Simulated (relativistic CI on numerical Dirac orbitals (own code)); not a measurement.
Calculated at this level of theory: Dirac-Coulomb-Breit CI, orbitals from a KLI potential per configuration, a model potential for QED, unscaled Slater integrals (own radial code, finite nucleus).

The strongest absorption lines from the ground level of an ion, among the configurations computed and to levels below about 125 eV (vacuum wavelength in nm, gf): 10.083 (0.041), 11.023 (0.34), 11.140 (0.071), 11.330 (0.07), 11.613 (0.085), 11.651 (0.24), 11.793 (0.26), 12.216 (0.082).

**Question.** Which ion is it?
A. Pa18+
B. Pa20+
C. Ac16+
D. Pa16+

**Answer.** A. Pa18+ has 73 electrons and the ground level 5s2 5p6 5d5 4P_5/2; the strongest line goes to 5s2 5p6 5d4 5f 4G°_7/2. The pattern of lines fixes the number of electrons, and along that sequence the line energies rise steadily with the charge (about as its square where n changes within one kind of shell, about linearly where n is kept but much faster in heavy ions where fine structure, which grows about as Z⁴, sets the gap, and irregularly where shells cross), which fixes Z. Configurations outside the model, such as inner-shell arrays, can give stronger lines. At this charge energies of transitions that change n are usually good to better than 1 %, and those within a shell (Δn = 0) to a few per cent. Terms inside the open d or f shell come out 10 to 20 % too wide with unscaled integrals.

LS names give the leading component of a level, which can be under half, so a name can repeat, a term be missing and a line seem to break the LS rules.

Run time: the calculation behind this took 1.3 s (wall time) on one thread of Intel Xeon 6975P-C (Granite Rapids). The host was shared, so the time is rough.
